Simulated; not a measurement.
Reactions of AlBH6N2 (`[BH2][Al]([NH2])[NH2]`).

Program: an electronic-structure code. Geometries: PBE0-D4/def2-TZVP. ΔE: electronic, gas phase. CBS: MP2 limit from def2 TZ/QZ plus the TZ coupled-cluster correction, frozen cores. This one scheme is used for every species. Functionals use def2-TZVPP. B3LYP here is the variant with VWN-RPA as its local correlation; programs differ in this. Each species was taken in one conformer, which may not be the lowest. Close contacts that the SMILES don't draw, and that count in the energies: O···B 1.65 Å in `BC(O)OC`; B···O 1.72 Å in `BOC(B)O`.

| reaction | CCSD(T)/CBS(def2) (eV) |
| --- | --- |
| `[BH2][Al]([NH2])[NH2]` + `CB(Cl)O[SiH3]` → `BB(C)Cl` + `[NH2][Al]([NH2])[O][SiH3]` | -0.40 |
| `[BH2][Al]([NH2])[NH2]` + `C#CC` → `BCC#C` + `[NH2][AlH][NH2]` | -0.36 |
| `[BH2][Al]([NH2])[NH2]` + `BC(O)OC` → `BOC(B)O` + `[CH3][Al]([NH2])[NH2]` | ? |
| `[BH2][Al]([NH2])[NH2]` + `C=CCl` → `[BH2][Al]([NH2])[C](=C)Cl` + NH₃ | 0.67 |
| `[BH2][Al]([NH2])[NH2]` + `C=C(C)[SiH2][SiH3]` → `[CH3][Al]([NH2])[NH2]` + `BC(=C)[SiH2][SiH3]` | -0.95 |
| `[BH2][Al]([NH2])[NH2]` + HCl → `[NH2][Al]([NH2])[Cl]` + BH₃ | -2.03 |
| `[BH2][Al]([NH2])[NH2]` + H₂O → `[NH2][Al]([NH2])[OH]` + BH₃ | ? |
| `[BH2][Al]([NH2])[NH2]` + CH₃OH → `C[O][Al]([NH2])[NH2]` + BH₃ | -1.60 |
| `[BH2][Al]([NH2])[NH2]` + `[SiH3][SiH3]` → `[NH2][Al]([NH2])[SiH2][SiH3]` + BH₃ | ? |
| `[BH2][Al]([NH2])[NH2]` + `CO[SiH](N)[SiH3]` → `BO[SiH](N)[SiH3]` + `[CH3][Al]([NH2])[NH2]` | -2.83 |

(1) Fill in the missing values. (An estimate is asked.)

Largest T1 diagnostic: 0.014, for `BOC(B)O`.

Answers

(1) The calculation gave: `[BH2][Al]([NH2])[NH2]` + `BC(O)OC` → `BOC(B)O` + `[CH3][Al]([NH2])[NH2]`: -2.46 eV; `[BH2][Al]([NH2])[NH2]` + H₂O → `[NH2][Al]([NH2])[OH]` + BH₃: -1.63 eV; `[BH2][Al]([NH2])[NH2]` + `[SiH3][SiH3]` → `[NH2][Al]([NH2])[SiH2][SiH3]` + BH₃: -0.48 eV.

Wall-clock times of runs on species here (2 to 15 atoms): PBE0-D4/def2-TZVPP single point (26 runs), 0.2 to 5.5 s each on 2 to 4 threads, plus one NVIDIA H100 GPU for one of the runs; PBE0-D4/def2-TZVP vibrational analysis (23 runs), 0.8 s to 4.9 min each on 2 to 4 threads. They ran on various AMD EPYC, Arm Neoverse and Intel Xeon processors (where recorded). Some hosts and some GPUs were shared, so the times are rough. The program was a development build.
